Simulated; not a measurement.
Born–Oppenheimer molecular dynamics of FGe2H5 (8 atoms, charge 0, multiplicity 1). It starts from a relaxed structure.

The calculation used RKS B3LYP/def2-SVP.

```
ensemble        : NVT, Langevin thermostat
time step       : 0.5 fs
steps asked     : 150
set temperature : 300 K
friction        : 0.05 /fs
seed            : 871617
```

First frame:

```xyz
8
Properties=species:S:1:pos:R:3
Ge -0.017 0.039 -0.060
F 0.583 -0.291 1.562
H 1.226 0.403 -0.901
H -0.952 1.261 0.080
Ge -1.156 -1.988 -0.811
H -2.324 -2.321 0.138
H -1.714 -1.768 -2.235
H -0.169 -3.171 -0.838
```

Q: What does the run give?

A: All steps were run.

```json
{"steps done": "150", "time covered": "75 fs", "mean temperature over the second half": "288 K", "spread of the potential energy over the second half": "6.0 meV per atom", "mean potential energy of the second half above the start": "26.0 meV per atom"}
```

A run of 0.075 ps of so small a system gives no equilibrium averages.

Q: What happens to the structure?

A: The same pairs are bonded in the first frame and the last. Pairs count as bonded within 1.25 times the sum of covalent radii (0.12 Å more for H–H). The details hang on the random start.

Q: How do temperature and energy run in time?

A: 
```csv
time (fs),T (K),potential energy less start (eV)
0,262,0.000
2.5,196,0.054
5,168,0.091
7.5,166,0.069
10,279,0.080
12.5,325,0.202
15,353,0.194
17.5,294,0.161
20,265,0.180
22.5,218,0.207
25,202,0.190
27.5,267,0.209
30,289,0.243
32.5,308,0.240
35,315,0.179
37.5,307,0.166
40,287,0.178
42.5,201,0.183
45,278,0.154
47.5,274,0.169
50,218,0.262
52.5,270,0.221
55,281,0.182
57.5,236,0.254
60,243,0.303
62.5,323,0.221
65,324,0.254
67.5,296,0.236
70,404,0.102
72.5,368,0.223
75,344,0.194
```

The run took 5.1 min on 2 threads of Arm Neoverse V2, with other jobs on the host, peak memory 0.24 GiB.
